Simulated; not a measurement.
All-electron atom: Ts XV in [Rn] 5f(5/2: 5, 7/2: 8) 6d(3/2: 4, 5/2: 0) (not the ground configuration). Calculated with a radial shooting solver on a logarithmic mesh with Libxc functionals: Dirac Kohn-Sham, PBE, spin-unpolarised, spherical densities, finite nucleus; Fermi nuclear charge, rms radius 6.13 fm (estimated from 0.836 A^(1/3) + 0.57 fm). Some entries of the table are withheld. Estimate them.

| orbital | occ. | eigenvalue (hartree) | r(max) (bohr) | <r^2> (bohr^2) |
|---|---|---|---|---|
| 1s1/2 | 2 | -7954.272 | 0.004635 | (1) |
| 2s1/2 | 2 | -1660.584 | 0.03164 | 0.001683 |
| 2p1/2 | 2 | (2) | 0.01977 | 0.001050 |
| 2p3/2 | 4 | (3) | 0.03280 | 0.002197 |
| 3s1/2 | 2 | -456.5334 | 0.09198 | 0.01127 |
| 3p1/2 | 2 | -438.4008 | 0.08294 | 0.009706 |
| 3p3/2 | 4 | -312.7648 | 0.1080 | 0.01569 |
| 3d3/2 | 4 | -282.6080 | 0.08126 | (4) |
| 3d5/2 | 6 | -262.4745 | 0.08720 | (5) |
| 4s1/2 | 2 | -140.0028 | 0.2042 | 0.05066 |
| 4p1/2 | 2 | -130.6950 | 0.1978 | 0.04862 |
| 4p3/2 | 4 | -94.33673 | 0.2431 | 0.07228 |
| 4d3/2 | 4 | -79.50964 | 0.2291 | 0.06801 |
| 4d5/2 | 6 | -73.95113 | 0.2403 | 0.07453 |
| 4f5/2 | 6 | -54.57374 | 0.1951 | 0.06276 |
| 4f7/2 | 8 | -52.91319 | 0.1998 | 0.06558 |
| 5s1/2 | 2 | -44.62291 | 0.4044 | 0.1923 |
| 5p1/2 | 2 | -40.29172 | 0.4057 | 0.1968 |
| 5p3/2 | 4 | -29.47148 | 0.4886 | 0.2861 |
| 5d3/2 | 4 | -23.05414 | 0.5006 | 0.3143 |
| 5d5/2 | 6 | -21.56239 | 0.5227 | 0.3432 |
| 6s1/2 | 2 | -15.80627 | (6) | 0.7197 |
| 6p1/2 | 2 | -14.06817 | 0.8048 | 0.7835 |
| 5f5/2 | 5 | -13.83704 | 0.5468 | 0.4219 |
| 5f7/2 | 8 | -13.48486 | 0.5579 | 0.4396 |
| 6p3/2 | 4 | -11.23308 | 0.9700 | 1.127 |
| 6d3/2 | 4 | -8.90718 | 1.069 | 1.406 |
| 6d5/2 | 0 | -8.56093 | 1.113 | 1.517 |

Answer. 
(1) 1s1/2 <r^2> (bohr^2): 0.0001198
(2) 2p1/2 eigenvalue (hartree): -1627.216
(3) 2p3/2 eigenvalue (hartree): -1111.757
(4) 3d3/2 <r^2> (bohr^2): 0.01141
(5) 3d5/2 <r^2> (bohr^2): 0.01290
(6) 6s1/2 r(max) (bohr): 0.7780

Timing: the run behind this took 0.25 s of wall time on one thread (processor not recorded).
